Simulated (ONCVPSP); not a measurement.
Building the ONCV potential for At (Z = 85) (revPBE, fully relativistic).

```json
{
  "Element": "At",
  "Generator": "ONCVPSP 4.0.1",
  "Type": "optimised norm-conserving Vanderbilt (ONCV)",
  "Functional": "revPBE",
  "Relativity": "fully relativistic",
  "Frozen core": "[Xe] 4f14 5d10",
  "Valence charge": "7",
  "Reference configuration": "6s1.5 6p5.5",
  "Partial waves": "6s: rc 1.70 bohr, ncon 4, nbas 8, qcut 3.5 1/bohr, 2 projectors, debl 3.2 Ha; 6p: rc 1.65 bohr, ncon 4, nbas 9, qcut 4.6 1/bohr, 2 projectors, debl 0.7 Ha; d scattering state at 0.12 Ha: rc 1.70 bohr, ncon 3, nbas 6, qcut 5.3 1/bohr, 2 projectors, debl 0.9 Ha",
  "Local potential": "polynomial inside 1.05 bohr (lpopt 5, dvloc0 0 Ha)",
  "Core correction": "none"
}
```

Open shells are filled in proportion to 2j + 1.

All-electron outer shells of the reference configuration (revPBE, scalar-relativistic, ld1.x):

```
shell  level (eV)  outermost node (bohr)  outermost maximum (bohr)
   5p     -117.63                   0.46                      0.82
   5d      -40.36                   0.49                      0.97
   6s      -19.78                   0.93                      1.70
   6p       -6.94                   1.07                      2.16
```

Q: Is a potential produced?

A: No. ONCVPSP 4.0.1 stopped with "ERROR pspot: first pseudo wave function has node, program will stop": the optimised pseudo-wave of the first projector has a node, so the radial equation cannot be inverted for a potential. It happened in the d channel.

Timing: the ONCVPSP run behind this lasted 2.1 s of wall time on one thread (processor not recorded).
